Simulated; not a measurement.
Results of a calculation; reference values are marked as such.
Species: Pa25+. Configuration: [Kr] 4d10 4f14 5s2 5p4. Level of theory: scalar-relativistic Kohn-Sham, PBEsol, spin-polarised, spherical densities, finite nucleus; open shells are filled with parallel spins first (spin-orbit coupling, left out, can overturn this in heavy ions); Fermi nuclear charge, rms radius 5.6995 fm (a radial shooting solver on a logarithmic mesh with Libxc functionals). Some entries of the table are withheld. Estimate them.

| orbital | occ. | eigenvalue (eV) | <1/r> (bohr^-1) | r(max) (bohr) |
|---|---|---|---|---|
| 1s up | 1 | -113494.7 | 120.2 | 0.008293 |
| 1s down | 1 | -113494.1 | 120.2 | 0.008293 |
| 2s up | 1 | -21652.61 | 28.33 | 0.04914 |
| 2s down | 1 | -21652.26 | 28.33 | 0.04914 |
| 2p up | 3 | -18176.99 | 23.82 | 0.04184 |
| 2p down | 3 | -18176.48 | 23.82 | 0.04184 |
| 3s up | 1 | -5908.132 | 10.47 | 0.1389 |
| 3s down | 1 | -5907.725 | 10.46 | 0.1389 |
| 3p up | 3 | -4939.391 | 9.192 | 0.1413 |
| 3p down | 3 | -4938.942 | 9.191 | 0.1413 |
| 3d up | 5 | -4083.405 | 8.542 | 0.1154 |
| 3d down | 5 | -4082.970 | 8.542 | 0.1154 |
| 4s up | 1 | -1941.827 | 4.585 | 0.3089 |
| 4s down | 1 | -1941.138 | 4.586 | 0.3089 |
| 4p up | 3 | -1622.816 | 4.055 | 0.3291 |
| 4p down | 3 | -1622.065 | 4.056 | 0.3292 |
| 4d up | 5 | -1296.875 | 3.677 | 0.3316 |
| 4d down | 5 | -1296.011 | 3.679 | 0.3316 |
| 4f up | 7 | (1) | 3.354 | 0.2871 |
| 4f down | 7 | (2) | 3.357 | 0.2870 |
| 5s up | 1 | -854.3248 | 2.204 | 0.6259 |
| 5s down | 1 | -850.0518 | 2.209 | 0.6247 |
| 5p up | 3 | -743.1231 | 1.976 | 0.6818 |
| 5p down | 1 | -738.5563 | 1.978 | 0.6808 |

Answer. 
(1) 4f up eigenvalue (eV): -950.5134
(2) 4f down eigenvalue (eV): -949.5664

The calculation behind this needed 0.24 s (wall time) on one thread (processor not recorded).
